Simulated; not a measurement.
Values are calculated unless marked as measured or tabulated.
Cm II, 95 electrons, occupied as [Hg] 5f8 6p5 7s2 (not the ground configuration). Level of theory: Dirac Kohn-Sham, XLYP, spin-unpolarised, spherical densities, finite nucleus; open shells are shared between the two j in proportion to 2j + 1; Fermi nuclear charge, rms radius 5.8153 fm (a radial shooting solver on a logarithmic mesh with Libxc functionals).

Unscreened Slater integrals over Kohn-Sham orbitals (cm^-1). Large and small components are both included. Empty in this configuration: 6d3/2.

\begin{tabular}{lr}
integral & value \\ \hline
F0(7s1/2,7s1/2) & 56484 \\
F0(7s1/2,5f7/2) & 70967 \\
G3(7s1/2,5f7/2) & 4787.3 \\
F0(7s1/2,5f5/2) & 71188 \\
G3(7s1/2,5f5/2) & 4458.9 \\
F0(7s1/2,6p3/2) & 68512 \\
G1(7s1/2,6p3/2) & 8691.8 \\
F0(7s1/2,6d3/2) & 62457 \\
G2(7s1/2,6d3/2) & 23731 \\
F0(5f7/2,5f7/2) & 158220 \\
F2(5f7/2,5f7/2) & 77215 \\
F4(5f7/2,5f7/2) & 49945 \\
F6(5f7/2,5f7/2) & 36499 \\
F0(5f7/2,5f5/2) & 160690 \\
F2(5f7/2,5f5/2) & 78533 \\
F4(5f7/2,5f5/2) & 50842 \\
G2(5f7/2,5f5/2) & 78427 \\
G4(5f7/2,5f5/2) & 50787 \\
G6(5f7/2,5f5/2) & 37135 \\
F0(5f7/2,6p3/2) & 126380 \\
F2(5f7/2,6p3/2) & 55538 \\
G2(5f7/2,6p3/2) & 37230 \\
G4(5f7/2,6p3/2) & 27232 \\
F0(5f7/2,6d3/2) & 91653 \\
F2(5f7/2,6d3/2) & 30168 \\
G3(5f7/2,6d3/2) & 13882 \\
G5(5f7/2,6d3/2) & 10280 \\
F0(5f5/2,5f5/2) & 163260 \\
F2(5f5/2,5f5/2) & 79974 \\
F4(5f5/2,5f5/2) & 51838 \\
F0(5f5/2,6p3/2) & 127530 \\
F2(5f5/2,6p3/2) & 55165 \\
G2(5f5/2,6p3/2) & 35814 \\
G4(5f5/2,6p3/2) & 26378 \\
F0(5f5/2,6d3/2) & 92102 \\
F2(5f5/2,6d3/2) & 29466 \\
G1(5f5/2,6d3/2) & 17857 \\
G3(5f5/2,6d3/2) & 12995 \\
F0(6p3/2,6p3/2) & 112390 \\
F2(6p3/2,6p3/2) & 61319 \\
F0(6p3/2,6d3/2) & 86782 \\
F2(6p3/2,6d3/2) & 41063 \\
G1(6p3/2,6d3/2) & 46433 \\
G3(6p3/2,6d3/2) & 28776 \\
F0(6d3/2,6d3/2) & 73757 \\
F2(6d3/2,6d3/2) & 38409 \\
\end{tabular}

The calculation behind this took 0.29 s of wall time on one thread (processor not recorded).
